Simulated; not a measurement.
Values are calculated unless marked as measured or tabulated.
Neutral copernicium inside a hard spherical wall (all orbitals vanish at R), configuration held at [Rn] 5f14 6d10 7s2 and not refilled when levels cross. Code: a radial shooting solver on a logarithmic mesh with Libxc functionals. Model: scalar-relativistic Kohn-Sham, LDA (Slater exchange, Perdew-Wang correlation), spin-unpolarised, spherical densities, point nucleus. Eigenvalues in eV, with the zero of energy where the potential of the charges vanishes at infinity; a dash marks a level that is unbound or too diffuse for the functional's potential to be trusted. A positive occupied level is held by the wall or, in an anion where self-interaction has pushed it up, behind a barrier. The pressure on the wall is -dE/dV.

R (bohr) = free: E (hartree) -47047.1913; kinetic (hartree) 63505.750; e(5f) -72.535; e(6p) -61.377; e(7s) -9.725; e(6d) -8.258; e(7p, empty) -0.938; e(7d, empty) -; pressure (GPa) 0
R (bohr) = 20: E (hartree) -47047.1913; kinetic (hartree) 63505.751; e(5f) -72.535; e(6p) -61.377; e(7s) -9.725; e(6d) -8.258; e(7p, empty) -0.938; e(7d, empty) 1.015; pressure (GPa) < 0.0001
R (bohr) = 15: E (hartree) -47047.1913; kinetic (hartree) 63505.751; e(5f) -72.535; e(6p) -61.377; e(7s) -9.725; e(6d) -8.258; e(7p, empty) -0.933; e(7d, empty) 1.623; pressure (GPa) < 0.0001
R (bohr) = 10: E (hartree) -47047.1913; kinetic (hartree) 63505.751; e(5f) -72.533; e(6p) -61.376; e(7s) -9.723; e(6d) -8.256; e(7p, empty) -0.833; e(7d, empty) 3.196; pressure (GPa) 0.000655
R (bohr) = 7: E (hartree) -47047.1889; kinetic (hartree) 63505.781; e(5f) -72.418; e(6p) -61.264; e(7s) -9.628; e(6d) -8.155; e(7p, empty) -0.136; e(7d, empty) 6.688; pressure (GPa) 0.187
R (bohr) = 3.5: E (hartree) -47046.3117; kinetic (hartree) 63510.935; e(5f) -62.625; e(6p) -52.362; e(7s) 0.355; e(6d) 0.246; e(7p, empty) 19.362; e(7d, empty) 45.763; pressure (GPa) 308
R (bohr) = 2.5: E (hartree) -47040.7742; kinetic (hartree) 63536.515; e(5f) -37.711; e(6p) -31.118; e(7s) 37.036; e(6d) 24.636; e(7p, empty) 77.161; e(7d, empty) 128.71; pressure (GPa) 5270
R (bohr) = 1.5: E (hartree) -46960.2181; kinetic (hartree) 63850.089; e(5f) 86.610; e(6p) 106.69; e(7s) 354.73; e(6d) 206.00; e(7p, empty) 484.58; e(7d, empty) 606.02; pressure (GPa) 287000

Time and hardware: 8 timed runs behind this needed 0.25 to 0.31 s of wall time each (median 0.29 s), on one thread (processor not recorded).
